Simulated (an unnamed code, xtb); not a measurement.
# CH7ClSi2: which of two isomers lies lower

Structure a is `[SiH3]C[SiH2]Cl`, a singlet and structure b is `C[Si@H]([SiH3])Cl`, a singlet. Both are isolated molecules in the gas phase, relaxed with B3LYP-D3(BJ)/def2-SVP; the shapes shown needn't be the lowest conformers.

a (Å):

```xyz
11

C    -0.2296    0.6529   -1.1890
Cl    0.3444    2.8317   -3.5039
Si   -2.0608    0.6545   -1.6747
Si    0.7079    2.2355   -1.5362
H    -2.7441   -0.5264   -1.0692
H    -2.7181    1.8953   -1.1699
H    -2.2088    0.5902   -3.1540
H     0.2706   -0.1849   -1.7045
H    -0.1508    0.4551   -0.1043
H     0.2413    3.3269   -0.6397
H     2.1768    2.0537   -1.3838
```

b (Å):

```yaml
atoms:
  - { symbol: C, position_ang: [-1.6092, 2.5449, -2.1796] }
  - { symbol: Cl, position_ang: [-2.4901, 0.0086, -0.3710] }
  - { symbol: Si, position_ang: [-0.9753, 1.3808, -0.8495] }
  - { symbol: Si, position_ang: [0.8622, 0.1076, -1.5653] }
  - { symbol: H, position_ang: [-0.8383, 3.2927, -2.4293] }
  - { symbol: H, position_ang: [-1.8645, 1.9885, -3.0946] }
  - { symbol: H, position_ang: [-2.5099, 3.0757, -1.8331] }
  - { symbol: H, position_ang: [-0.6579, 2.1397, 0.3941] }
  - { symbol: H, position_ang: [0.4710, -0.6719, -2.7768] }
  - { symbol: H, position_ang: [1.2907, -0.8365, -0.4933] }
  - { symbol: H, position_ang: [2.0116, 0.9961, -1.9181] }
```

Energies in hartree; the thermal terms are from B3LYP-D3(BJ)/def2-SVP harmonic frequencies (ideal gas, rigid rotor, one conformer each, 298.15 K, 1 atm) and include the zero-point energy:

|  | a | b |
| --- | --- | --- |
| E, CCSD(T)/def2-SVP | −1079.568662 | −1079.566600 |
| E, MP2/def2-SVP | −1079.490584 | −1079.486603 |
| E, MP2/def2-TZVPP | −1080.041783 | −1080.037710 |
| zero-point energy | 0.070894 | 0.071954 |
| H(298 K) − E | 0.078867 | 0.080554 |
| G(298 K) − E | 0.038872 | 0.039719 |

Task: Correct the CCSD(T) difference for the basis set by the MP2 change, then work out ΔE, ΔE₀, ΔH and ΔG for a → b in kJ/mol (1 Eh = 2625.50 kJ/mol) and the equilibrium ratio [b]/[a].

Result: 1. Differences b − a: CCSD(T) +0.002062, MP2 in the small set +0.003981, MP2 in the large set +0.004073 Eh.
2. ΔE = +0.002062 + (+0.004073 − (+0.003981)) = +0.002154 Eh = +5.66 kJ/mol.
3. ΔE₀ = ΔE + ΔZPE = +0.002154 + (+0.001060) Eh = +8.44 kJ/mol.
4. ΔH = ΔE + (+0.001687) Eh = +10.08 kJ/mol.
5. ΔG = ΔE + (+0.000847) Eh = +7.88 kJ/mol, so ΔS = (ΔH − ΔG)/T = +7.4 J/(mol K).
6. kT = 0.9442 mEh, so K = [b]/[a] = exp(−ΔG/kT) = exp(−3.18) ≈ 0.042.

Structure a is favoured at this temperature. An error of 4 kJ/mol in ΔG would change K by a factor of 5. HF/STO-3G gave ΔE the other sign. Mirror images and further conformers aren't counted.

As drawn, b has 1 Si–Si, 1 C–H in place of 1 C–Si, 1 Si–H.

Other levels gave ΔE = +26.8 (GFN2-xTB); −23.0 (HF/STO-3G, GFN2-xTB geometries); −0.5 (r2SCAN-D4/def2-SVP, GFN2-xTB geometries); −0.1 (B3LYP-D3(BJ)/def2-SVP); +9.5 (HF/def2-SVP); +10.5 (MP2/def2-SVP); +5.4 (CCSD(T)/def2-SVP) kJ/mol. The correlated steps freeze 16 core orbitals. Programs: unnamed code, xtb 6.7.1.

Wall times with 11 atoms in the input: unnamed code (12 runs), 0.16 s to 1.8 min each. They ran on 2 threads of Arm Neoverse V1. The hosts were shared, and the unnamed code was a development build.
